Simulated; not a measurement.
The gradient vanishes at this geometry of HfH2Cl2 (point group Cs).

```xyz
5

Hf    -0.0133    -0.0133     0.5849
H      1.7005     0.1902    -0.0380
H      0.1902     1.7005    -0.0380
Cl    -2.1942     0.3167    -0.2545
Cl     0.3167    -2.1942    -0.2545
```
Charge 0, spin multiplicity 1.

Minimum or saddle, according to PBE/def2-TZVP with def2 ECPs, restricted?

First-order saddle, 484i cm⁻¹. Harmonic wavenumbers (cm⁻¹): 484i, 106, 352, 357, 432, 513, 886, 1648, 1702. The lowest imaginary mode moves mainly H2, H3. Stepping along it and relaxing lowers the energy by 183.0 kJ/mol: the bonds are kept, in a shape that is tetrahedral (that point against this one: sorted bond angles differing by up to 37°), and the point group is then C2v (minimum). Spin–orbit coupling is left out, which matters for heavy atoms.
